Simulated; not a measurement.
Isomers of CH8BFSi2, relaxed with PBE0-D4/def2-TZVP; electronic energies, one conformer each and not always the lowest. Functionals use def2-TZVPP; CBS adds triple-zeta CCSD(T) − MP2 to the MP2 limit of def2-TZVPP and def2-QZVPP.

(1) Order them by energy at frozen-core CCSD(T)/CBS, lowest first. (An estimate is asked.)
A. `FC([SiH3])B[SiH3]`
B. `BC([SiH3])[SiH2]F`
C. `BC(F)([SiH3])[SiH3]`
D. `BC(F)[SiH2][SiH3]`
E. `B[SiH2][SiH](C)F`
F. `C[SiH](F)B[SiH3]`
G. `FB([SiH3])C[SiH3]`
H. `B[Si](C)(F)[SiH3]`

(2) How do r2SCAN-D4, B3LYP, B3LYP-D4, B2PLYP place them (kcal/mol, against `BC([SiH3])[SiH2]F`)? (Estimate.)

Answers

(1) B (0.0 kcal/mol), G (7.4 kcal/mol), E (13.3 kcal/mol), H (15.5 kcal/mol), F (16.9 kcal/mol), C (63.5 kcal/mol), D (65.2 kcal/mol), A (68.6 kcal/mol).

(2) The program gave:
```csv
isomer,r2SCAN-D4,B3LYP,B3LYP-D4,B2PLYP
`BC(F)[SiH2][SiH3]`,60.5,59.5,60.4,63.3
`B[Si](C)(F)[SiH3]`,13.2,12.0,13.0,14.7
`FB([SiH3])C[SiH3]`,4.6,3.3,4.3,5.5
`B[SiH2][SiH](C)F`,10.8,9.8,11.1,12.4
`FC([SiH3])B[SiH3]`,63.7,63.7,64.0,67.1
`BC(F)([SiH3])[SiH3]`,60.5,59.3,59.1,61.9
`C[SiH](F)B[SiH3]`,15.1,13.4,15.0,16.0
```

B3LYP here is the variant with VWN-RPA as its local correlation; programs differ in this.

Wall times of runs on species here (13 atoms): PBE0-D4/def2-TZVPP single point (8 runs), 2.5 to 4.4 s each; CCSD(T)/def2-TZVPP single point (8 runs), 75 s to 4.4 min each. They ran on 4 threads of various AMD EPYC, Arm Neoverse and Intel Xeon processors (where recorded). Some hosts were shared, and the program was a development build.
